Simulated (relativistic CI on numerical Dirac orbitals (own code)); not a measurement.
Inner-shell lines of Tc X

Method of calculation: Dirac-Coulomb-Breit CI, KLI orbitals optimised for each configuration, model QED (radiative potential, 1s self-energy scaled to tabulated hydrogen-like ionisation energies), valence Slater integrals scaled by 0.85 (own radial code, finite nucleus).

Configurations in the expansion (outside the closed core [Ne] 3s2 3d10): 3p6.4s2.4p4, 3p5.4s2.4p4.4d, 3p5.4s2.4p4.5s, 3p5.4s2.4p4.5d, 3p6.4s.4p5, 3p5.4s.4p5.5d, 3p5.4s.4p5.5s. Levels of other configurations are missing.

The table holds the strongest lines. The upper levels have an inner-shell vacancy. Auger decay, open to those above the ionisation limit, is not computed, and radiative decays to configurations outside the model are missing too. Absolute energies can be off by a few tenths of a per cent, so close lines can change order. LS names give the leading component, which can be well under half, for lower levels too. Brackets number the levels in order of energy.

| E (eV) | Upper | Lower | A (s⁻¹) | gA (s⁻¹) |
| --- | --- | --- | --- | --- |
| 454.35 | 3p5.4s2.4p4.4d 3P°_2 [23] | 3p6.4s2.4p4 3P_2 [1] | 4.90e+11 | 2.45e+12 |
| 455.00 | 3p5.4s2.4p4.4d 3P°_2 [50] | 3p6.4s2.4p4 3P_1 [3] | 1.90e+11 | 9.49e+11 |
| 455.19 | 3p5.4s2.4p4.4d 3D°_3 [28] | 3p6.4s2.4p4 3P_2 [1] | 5.75e+11 | 4.03e+12 |
| 456.25 | 3p5.4s2.4p4.4d 3D°_2 [33] | 3p6.4s2.4p4 3P_2 [1] | 1.91e+11 | 9.57e+11 |
| 456.30 | 3p5.4s2.4p4.4d 1P°_1 [76] | 3p6.4s2.4p4 1D_2 [4] | 3.77e+11 | 1.13e+12 |
| 456.45 | 3p5.4s2.4p4.4d 3P°_1 [35] | 3p6.4s2.4p4 3P_2 [1] | 4.16e+11 | 1.25e+12 |
| 456.51 | 3p5.4s2.4p4.4d 3G°_3 [36] | 3p6.4s2.4p4 3P_2 [1] | 2.95e+11 | 2.07e+12 |
| 456.65 | 3p5.4s2.4p4.4d 1F°_3 [78] | 3p6.4s2.4p4 1D_2 [4] | 7.94e+11 | 5.56e+12 |
| 456.67 | 3p5.4s2.4p4.4d 3D°_2 [63] | 3p6.4s2.4p4 3P_1 [3] | 2.18e+11 | 1.09e+12 |
| 456.77 | 3p5.4s2.4p4.4d 3F°_2 [65] | 3p6.4s2.4p4 3P_1 [3] | 2.32e+11 | 1.16e+12 |
| 457.03 | 3p5.4s2.4p4.4d 3D°_2 [67] | 3p6.4s2.4p4 3P_1 [3] | 2.61e+11 | 1.31e+12 |
| 457.34 | 3p5.4s2.4p4.4d 1P°_1 [95] | 3p6.4s2.4p4 1S_0 [5] | 9.93e+11 | 2.98e+12 |
| 457.62 | 3p5.4s2.4p4.4d 3F°_3 [82] | 3p6.4s2.4p4 1D_2 [4] | 2.72e+11 | 1.90e+12 |
| 457.62 | 3p5.4s2.4p4.4d 1D°_2 [83] | 3p6.4s2.4p4 1D_2 [4] | 4.20e+11 | 2.10e+12 |
| 457.69 | 3p5.4s2.4p4.4d 3D°_1 [74] | 3p6.4s2.4p4 3P_1 [3] | 6.26e+11 | 1.88e+12 |
| 458.56 | 3p5.4s2.4p4.4d 3F°_2 [86] | 3p6.4s2.4p4 1D_2 [4] | 3.71e+11 | 1.85e+12 |
| 459.06 | 3p5.4s2.4p4.4d 3G°_3 [57] | 3p6.4s2.4p4 3P_2 [1] | 1.53e+11 | 1.07e+12 |
| 469.75 | 3p5.4s2.4p4.4d 3P°_2 [103] | 3p6.4s2.4p4 3P_2 [1] | 1.91e+11 | 9.57e+11 |
| 475.87 | 3p5.4s2.4p4.4d 3D°_1 [157] | 3p6.4s2.4p4 1S_0 [5] | 3.56e+11 | 1.07e+12 |
| 476.44 | 3p5.4s2.4p4.4d 3G°_3 [147] | 3p6.4s2.4p4 1D_2 [4] | 3.38e+11 | 2.36e+12 |
| 476.49 | 3p5.4s2.4p4.4d 5F°_3 [123] | 3p6.4s2.4p4 3P_2 [1] | 2.77e+11 | 1.94e+12 |
| 478.09 | 3p5.4s2.4p4.4d 3F°_2 [152] | 3p6.4s2.4p4 1D_2 [4] | 2.01e+11 | 1.01e+12 |
| 524.50 | 3p5.4s2.4p4.5d 3P°_2 [224] | 3p6.4s2.4p4 3P_2 [1] | 1.99e+11 | 9.95e+11 |
| 524.52 | 3p5.4s2.4p4.5d 3D°_3 [225] | 3p6.4s2.4p4 3P_2 [1] | 3.33e+11 | 2.33e+12 |
| 524.92 | 3p5.4s2.4p4.5d 1D°_2 [229] | 3p6.4s2.4p4 3P_2 [1] | 1.82e+11 | 9.09e+11 |
| 525.15 | 3p5.4s2.4p4.5d 3D°_1 [244] | 3p6.4s2.4p4 3P_0 [2] | 3.97e+11 | 1.19e+12 |
| 525.24 | 3p5.4s2.4p4.5d 1P°_1 [278] | 3p6.4s2.4p4 1D_2 [4] | 4.55e+11 | 1.36e+12 |
| 525.45 | 3p5.4s2.4p4.5d 3D°_2 [258] | 3p6.4s2.4p4 3P_1 [3] | 2.78e+11 | 1.39e+12 |
| 525.59 | 3p5.4s2.4p4.5d 1D°_2 [283] | 3p6.4s2.4p4 1D_2 [4] | 2.76e+11 | 1.38e+12 |
| 525.63 | 3p5.4s2.4p4.5d 1F°_3 [284] | 3p6.4s2.4p4 1D_2 [4] | 1.54e+11 | 1.07e+12 |
| 525.77 | 3p5.4s.4p5.5d 3D_2 [411] | 3p6.4s.4p5 3P°_2 [6] | 1.93e+11 | 9.65e+11 |
| 525.78 | 3p5.4s.4p5.5d 3D_3 [412] | 3p6.4s.4p5 3P°_2 [6] | 1.60e+11 | 1.12e+12 |
| 526.10 | 3p5.4s.4p5.5d 3D_3 [415] | 3p6.4s.4p5 3P°_2 [6] | 1.44e+11 | 1.01e+12 |
| 526.64 | 3p5.4s2.4p4.5d 3D°_1 [325] | 3p6.4s2.4p4 1S_0 [5] | 3.73e+11 | 1.12e+12 |
| 545.97 | 3p5.4s2.4p4.5d 3D°_3 [342] | 3p6.4s2.4p4 3P_2 [1] | 1.90e+11 | 1.33e+12 |

The calculation behind this took 1.5 s on one thread (processor not recorded).
